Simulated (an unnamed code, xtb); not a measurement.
## C6H9PSi: 5 structures ranked

5 gas-phase structures of C6H9PSi, from a drawn sample of its isomers (lower ones may exist). Each was relaxed with GFN2-xTB; where two conformers were screened, the lower at r2SCAN-D4/def2-SVP is listed:

A. `[SiH3]Pc1ccccc1`, a singlet
B. `CC1=CC([SiH3])=CP=C1`, a singlet
C. `CC1=PC([SiH3])=CC=C1`, a singlet
D. `P[SiH2]c1ccccc1`, a singlet
E. `CC1=PC=CC([SiH3])=C1`, a singlet

Question: Which do you expect lowest at r2SCAN-D4/def2-SVP, and how would the others follow?

Answer: Calculated order at r2SCAN-D4/def2-SVP: D (0.0), A (22.3), C (42.7), B (48.4), E (49.3) kJ/mol. Less than 1 kcal/mol parts B and E, so the order within that pair means little.

Energies above the lowest of each column, in kJ/mol; the last columns are at B3LYP-D3(BJ)/def2-SVP geometries (a dash: not run or not comparable):

```json
{"structure": "D", "GFN2-xTB": "27.5", "HF/STO-3G": "0.0", "r2SCAN-D4/def2-SVP": "0.0", "B3LYP-D3(BJ)/def2-SVP": "0.0", "CCSD(T)/def2-SVP + ΔMP2/def2-TZVPP": "0.0"}
{"structure": "A", "GFN2-xTB": "0.0", "HF/STO-3G": "13.6", "r2SCAN-D4/def2-SVP": "22.3", "B3LYP-D3(BJ)/def2-SVP": "22.5", "CCSD(T)/def2-SVP + ΔMP2/def2-TZVPP": "23.6"}
{"structure": "C", "GFN2-xTB": "55.4", "HF/STO-3G": "44.4", "r2SCAN-D4/def2-SVP": "42.7", "B3LYP-D3(BJ)/def2-SVP": "49.2", "CCSD(T)/def2-SVP + ΔMP2/def2-TZVPP": "37.5"}
{"structure": "B", "GFN2-xTB": "44.3", "HF/STO-3G": "35.0", "r2SCAN-D4/def2-SVP": "48.4", "B3LYP-D3(BJ)/def2-SVP": "52.7", "CCSD(T)/def2-SVP + ΔMP2/def2-TZVPP": "–"}
{"structure": "E", "GFN2-xTB": "49.1", "HF/STO-3G": "37.9", "r2SCAN-D4/def2-SVP": "49.3", "B3LYP-D3(BJ)/def2-SVP": "54.5", "CCSD(T)/def2-SVP + ΔMP2/def2-TZVPP": "–"}
```

CCSD(T)/def2-SVP + ΔMP2/def2-TZVPP puts D lowest of those it was run on; GFN2-xTB picks A. Flexible structures stand in one conformer each, not always the lowest. C keeps a small imaginary mode. Frequencies (GFN2-xTB) were run for A, C, D alone. ΔMP2 is the change of the MP2 energy from the smaller to the larger basis.

Over these structures GFN2-xTB departs from r2SCAN-D4/def2-SVP by 13.9 kJ/mol on average once a common shift is removed. The r2SCAN-D4/def2-SVP energy: about 2.2 s on a shared host (unnamed code).

Hardware for the timed runs behind this: 4 threads of Arm Neoverse V2. The machines were shared, and the unnamed code was a development build.
